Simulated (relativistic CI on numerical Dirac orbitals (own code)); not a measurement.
# Energy levels of Cm6+

Computed by Dirac-Coulomb-Breit CI, orbitals from a KLI potential per configuration, QED by a radiative potential, unscaled Slater integrals (own radial code, finite nucleus).

CI space (outside the closed core [Xe] 4f14 5d10): 5f4 6s2 6p6, 5f3 6s2 6p6 6d, 5f3 6s2 6p6 7s, 5f3 6s2 6p6 5g, 5f4 6s2 6p5 7s, 5f3 6s2 6p6 7d, 5f3 6s2 6p6 8s, 5f5 6s 6p6, 5f2 6s2 6p6 6f 7s, 5f2 6s2 6p6 6d 6f, 5f3 6s2 6p6 9s, 5f3 6s 6p6 7s2, 5f2 6s2 6p6 7s2, 5f 6s2 6p6 6d 7s2, 5f 6s2 6p6 5g 7s2, 5f 6s2 6p6 7s2 7d, 5f 6s2 6p6 7s2 8s. Double excitations out of closed p, d and f shells are left out; levels of such configurations are missing from the list, as are those of other unlisted configurations, and high levels can miss mixing partners.

The lowest level is 5f4 6s2 6p6 5I_4, with 82 % of that term; Hund's rules for 5f4 6s2 6p6 give 5I with J = 4, in agreement.

```tsv
No.	Configuration	Term	J	E (eV)	%	Next component (%)	Lifetime (s)
1	5f4 6s2 6p6	5I	4	0.0000	82	16 3H	
2	5f4 6s2 6p6	5I	5	0.8293	91	8 3H	6.11e-02
3	5f4 6s2 6p6	5I	6	1.5444	88	7 3K	7.87e-02
4	5f4 6s2 6p6	5F	2	2.0115	39	20 3D	7.27e+01
5	5f4 6s2 6p6	5I	7	2.1215	72	21 3K	1.86e-01
6	5f4 6s2 6p6	5F	1	2.3154	79	19 3D	1.33e+00
7	5f4 6s2 6p6	3G	4	2.4770	29	18 3H	2.50e-02
8	5f4 6s2 6p6	5I	8	2.5978	53	31 3K	6.05e-01
9	5f4 6s2 6p6	5F	3	2.7370	66	17 3G	1.40e-01
10	5f4 6s2 6p6	5G	2	2.9451	58	22 5F	2.06e-01
11	5f4 6s2 6p6	5S	2	3.0227	60	24 3P	1.89e-01
12	5f4 6s2 6p6	5G	3	3.0994	55	23 3G	6.01e-02
13	5f4 6s2 6p6	3K	6	3.2137	84	9 5I	1.86e-02
14	5f4 6s2 6p6	3L	7	3.4494	53	22 3K	2.42e-02
15	5f4 6s2 6p6	5F	5	3.4796	32	30 3G	4.05e-02
16	5f4 6s2 6p6	5F	4	3.5968	69	13 3H	2.78e-02
17	5f4 6s2 6p6	3M	8	3.7448	39	28 5I	3.86e-02
18	5f4 6s2 6p6	5G	4	4.1752	66	23 3H	1.45e-02
19	5f4 6s2 6p6	3D	2	4.2570	27	27 5F	1.72e-02
20	5f4 6s2 6p6	3G	3	4.2976	54	28 5G	2.05e-02
21	5f4 6s2 6p6	5F	5	4.3392	50	21 3H	3.24e-02
22	5f4 6s2 6p6	3P	1	4.5893	57	28 3D	2.11e-02
23	5f4 6s2 6p6	3F	2	4.7141	36	36 1D	2.15e-02
24	5f4 6s2 6p6	3P	0	4.7267	53	46 5D	9.38e-01
25	5f4 6s2 6p6	3L	8	4.8415	63	27 1L	4.40e-02
26	5f4 6s2 6p6	5G	5	4.8622	40	39 3I	3.02e-02
27	5f4 6s2 6p6	3M	9	4.9128	60	40 3L	3.78e-02
28	5f4 6s2 6p6	3H	5	4.9276	38	20 1H	1.88e-02
29	5f4 6s2 6p6	3D	3	4.9715	50	25 3F	4.00e-02
30	5f4 6s2 6p6	3F	4	4.9872	54	13 5D	2.18e-02
31	5f4 6s2 6p6	3K	7	4.9918	52	38 3L	1.09e-02
32	5f4 6s2 6p6	5G	6	4.9953	55	32 3H	3.45e-02
33	5f4 6s2 6p6	3P	0	5.0816	70	29 5D	8.02e-02
34	5f4 6s2 6p6	3M	8	5.2373	36	35 3K	1.46e-02
35	5f4 6s2 6p6	5D	1	5.2826	84	16 3P	1.38e-01
36	5f4 6s2 6p6	3F	2	5.3445	54	19 5G	9.80e-03
37	5f4 6s2 6p6	3I	6	5.3494	44	34 3H	7.97e-02
38	5f4 6s2 6p6	3G	4	5.5473	37	23 3H	1.51e-02
39	5f4 6s2 6p6	3I	7	5.7267	68	22 1K	3.27e-02
40	5f4 6s2 6p6	5D	2	5.7585	80	12 3P	6.81e-02
41	5f4 6s2 6p6	3G	4	5.7699	37	28 3F	2.84e-02
42	5f4 6s2 6p6	3H	6	5.7996	48	18 3I	1.73e-02
43	5f4 6s2 6p6	3M	10	5.9105	86	14 1N	1.52e-01
44	5f4 6s2 6p6	5D	3	6.0751	32	31 3F	1.85e-02
45	5f4 6s2 6p6	3D	1	6.1885	53	37 3P	1.06e-02
```

Energies count from the lowest computed level; lifetimes are radiative, by E1, M1, E2 decay to levels of this space only.

The mean weight of the leading LS term, summed over parents, in these 45 levels is 56 %, and that of the leading jj configuration (from the same eigenvectors) 67 %, so jj coupling describes them better and the LS labels are nominal.

At this charge configurations can still be misplaced by up to about 7 % of their energy. Terms inside the open d or f shell come out 10 to 20 % too wide with unscaled integrals. Levels and lines within the n = 5 or 6 shells can be off by up to 10 % or somewhat more, and those that change n by about 2 %, since core polarisation is missing.

LS names give the leading component of a level, which can be under half, so a name can repeat, a term be missing and a line seem to break the LS rules.

Timing: the calculation behind this took 8 s on one thread of Arm Neoverse V1. The host was shared, so the time is rough.
